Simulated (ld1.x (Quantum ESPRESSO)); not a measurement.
## Building the PAW potential for Md (Z = 101) (PBEsol, scalar-relativistic).

- Element: Md
- Generator: ld1.x (Quantum ESPRESSO) 7.5
- Type: PAW
- Functional: PBEsol
- Relativity: scalar-relativistic
- Frozen core: [Xe] 4f14
- Valence charge: 33
- Reference configuration: 5d10 5f13 6s2 6p6 6d0 7s2 7p0
- Partial waves: 6s (bound): rcut 1.95, rcutus 2.10 bohr; 7s (bound): rcut 1.95, rcutus 2.10 bohr; 6p (bound): rcut 2.25, rcutus 2.70 bohr; 7p (bound, empty): rcut 2.25, rcutus 2.70 bohr; 5d (bound): rcut 0.30, rcutus 0.35 bohr; 6d (bound, empty): rcut 0.30, rcutus 0.35 bohr; 5f (bound): rcut 1.10, rcutus 1.45 bohr; 5f channel at 0.1 Ry: rcut 1.10, rcutus 1.45 bohr
- Local potential: all-electron potential smoothed inside 1.25 bohr (lloc = -1)
- Core correction: Bessel-smoothed model core, default radius (core density twice the valence density)
- Augmentation charge: PSQ, inside the norm-conserving radii

All-electron outer shells of the reference configuration (PBEsol, scalar-relativistic, ld1.x):

```json
{"shell": "5s", "level (eV)": "-455.34", "outermost node (bohr)": "0.32", "outermost maximum (bohr)": "0.53"}
{"shell": "5p", "level (eV)": "-292.08", "outermost node (bohr)": "0.35", "outermost maximum (bohr)": "0.60"}
{"shell": "5d", "level (eV)": "-141.44", "outermost node (bohr)": "0.37", "outermost maximum (bohr)": "0.67"}
{"shell": "6s", "level (eV)": "-62.11", "outermost node (bohr)": "0.65", "outermost maximum (bohr)": "1.12"}
{"shell": "6p", "level (eV)": "-25.33", "outermost node (bohr)": "0.75", "outermost maximum (bohr)": "1.38"}
{"shell": "5f", "level (eV)": "-5.41", "outermost node (bohr)": "0.36", "outermost maximum (bohr)": "0.81"}
{"shell": "7s", "level (eV)": "-4.12", "outermost node (bohr)": "1.47", "outermost maximum (bohr)": "3.15"}
{"shell": "7p", "level (eV)": "-0.77", "outermost node (bohr)": "1.97", "outermost maximum (bohr)": "4.94"}
{"shell": "6d", "level (eV)": "-0.38", "outermost node (bohr)": "0.89", "outermost maximum (bohr)": "2.45"}
```

**Question.** Does the generator finish with these settings?

**Answer.** No. ld1.x (Quantum ESPRESSO) 7.5 stopped with "new_paw_hamiltonian: negative rho": the pseudo-density turned negative during the self-consistent test, most likely because a state had been found with a wrong node count and its wave set to zero before. The 5d radius of 0.35 bohr lies inside the outermost node of the all-electron wave at 0.37 bohr. Before that it printed "Warning: n=3, l=2 expected 0 nodes, found 1".

The calculation behind this lasted 0.79 s of wall time on one thread (processor not recorded).
